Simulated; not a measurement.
System: C$_{2}$HO, charge 0, doublet. C2HO (SMILES C(#C)[O], doublet).
B3LYP-D3(BJ)/def2-TZVP minimum from the program:
```xyz
4

C      1.2163    -0.0661    -0.3300
C     -0.0160    -0.0137     0.0400
O     -1.1687     0.1087     0.2066
H      2.1478    -0.3907     0.0874
```
Charge 0, spin multiplicity 2.

Total energies in hartree. UHF or UKS for unpaired electrons; spin-orbit terms are left out. Correlated methods leave the cores frozen. No relativity. For partners of very few electrons the exact lower level stands in for a higher one. The UHF reference of C2HO (C#C[O], doublet) is spin-contaminated (<S^2> up to 0.07 over the pure value in the sets run).

| species | HF/cc-pVTZ | CCSD(T)/cc-pVTZ | HF/cc-pVQZ | CCSD(T)/cc-pVQZ | CCSDT(Q)/cc-pVTZ |
|---|---|---|---|---|---|
| 1: C2HO (SMILES C#C[O], doublet) | -151.14021 | -151.68058 | -151.15105 | -151.72440 | -151.68342 |
| 2: C (triplet) | -37.69157 | -37.78076 | -37.69331 | -37.78654 | -37.78126 |
| 3: O (triplet) | -74.81176 | -74.97396 | -74.81729 | -74.99357 | -74.97430 |
| 4: H (doublet) | -0.49981 | -0.49981 | -0.49995 | -0.49995 | -0.49981 |

Problem. Work out the enthalpy of formation at 298 K (by atomisation, with harmonic B3LYP-D3(BJ) thermal terms and the atoms' measured values of the G2/97 table; no spin-orbit terms) in kcal/mol: take Hartree-Fock from cc-pVQZ, extrapolate the CCSD(T) correlation energy as X^-3 (X = 3, 4), and add CCSDT(Q) - CCSD(T) in cc-pVTZ. The further terms named in the bracket sum to +0.73718 hartree. 1 hartree = 627.51 kcal/mol.

Solution. 
Species 1: correlation (64·(-0.57335) - 27·(-0.54037))/37 = -0.59742; step -0.00284; E1 = -151.15105 + (-0.59742) + (-0.00284) = -151.75131
Species 2: correlation (64·(-0.09323) - 27·(-0.08919))/37 = -0.09618; step -0.00050; E2 = -37.69331 + (-0.09618) + (-0.00050) = -37.78999
Species 3: correlation (64·(-0.17628) - 27·(-0.16220))/37 = -0.18655; step -0.00034; E3 = -74.81729 + (-0.18655) + (-0.00034) = -75.00418
Species 4: correlation (64·(0.00000) - 27·(0.00000))/37 = 0.00000; step +0.00000; E4 = -0.49995 + (0.00000) + (+0.00000) = -0.49995
+1·E1 -2·E2 -1·E3 -1·E4 +0.73718 = 0.06998 hartree = 43.9 kcal/mol. Measured: 42.5 kcal/mol, 178.0 kJ/mol (Active Thermochemical Tables 1.112 (ions: stationary electron), as tabulated in the package chemicals); atomic spin-orbit terms, which the calculations lack, would raise the computed values. The composite differs from it by +1.4 kcal/mol; core, relativistic and spin-orbit terms are not in it.
